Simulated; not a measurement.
`[SiH3]O[SiH2]Br` + silanol → `[SiH3]O[SiH2]O[SiH3]` + HBr at 298.15 K and 1 bar (ligand exchange at the Si–Br bond).

Calculated with an electronic-structure code (gas phase, PBE0-D4/def2-TZVP geometries, no zero-point term in ΔE). CCSD(T)/CBS adds triple-zeta CCSD(T) − MP2 to the extrapolated MP2 energy (def2 sets, frozen cores). For Br outer-core shells are correlated without core-valence functions, which leaves a few kJ/mol of doubt a bond. Scalar relativity is left out up to krypton. One conformer a species, not always the lowest.

```tsv
species	CCSD(T)/CBS energy (Eh)	H − E (kJ/mol)	S (J/(mol·K))
`[SiH3]O[SiH2]Br`	-3229.78766	148.5	376.8
`O[SiH3]`	-366.69042	113.5	257.8
`[SiH3]O[SiH2]O[SiH3]`	-1022.56830	231.4	424.3
HBr	-2573.91920	24.6	198.6
```

H − E and S are ideal-gas, rigid-rotor, harmonic terms from PBE0-D4/def2-TZVP, for one conformer and one mirror image of each species. 1 Eh = 2625.50 kJ/mol, R = 8.31446 J/(mol·K).

Problem. By hand: ΔE, ΔH, ΔS and ΔG.

Solution. ΔE = (-1022.56830) + (-2573.91920) − (-3229.78766) − (-366.69042) = -0.00942 Eh = -24.7 kJ/mol. Δ(H − E) = 231.4 + 24.6 − 148.5 − 113.5 = -6.0, so ΔH = -30.7 kJ/mol. ΔS = 424.3 + 198.6 − 376.8 − 257.8 = -11.7 J/(mol·K). ΔG = -30.7 − 298.15 × (-11.7)/1000 = -27.2 kJ/mol.

Problem. By hand: the equilibrium constant, and the temperature at which ΔG would vanish if ΔH and ΔS stayed fixed.

Solution. log₁₀ K = −ΔG/(RT ln 10) = 4.8. ΔG = 0 at ΔH/ΔS = 2624 K, far beyond where these terms or the molecules hold.

The number of gas molecules stays the same, so ΔS is small and ΔH decides. A doubt of 5 kJ/mol in ΔE shifts log₁₀ K by 0.9 here. Other conformers and mirror images would add mixing entropy, several J/(mol·K) or more a flexible species. Modes under 60 cm⁻¹, often nearly free rotors, make the harmonic entropy too high. These are equilibria of isolated gas molecules and say nothing of rates. Largest T1 diagnostic: 0.012 (customary marks: 0.02 for closed shells, 0.045 for open ones).

Wall-clock times of runs on species here (2 to 13 atoms): PBE0-D4/def2-TZVP relaxation (4 runs), 2.5 to 77 s each on 2 to 4 threads, plus one NVIDIA H100 GPU for one of the runs; PBE0-D4/def2-TZVP vibrational analysis (4 runs), 3.5 s to 4.2 min each on 2 to 4 threads, plus one NVIDIA H100 GPU for one of the runs. They ran on AMD EPYC 7R13 or Arm Neoverse V1 (where recorded). Some hosts and some GPUs were shared, and the program was a development build.
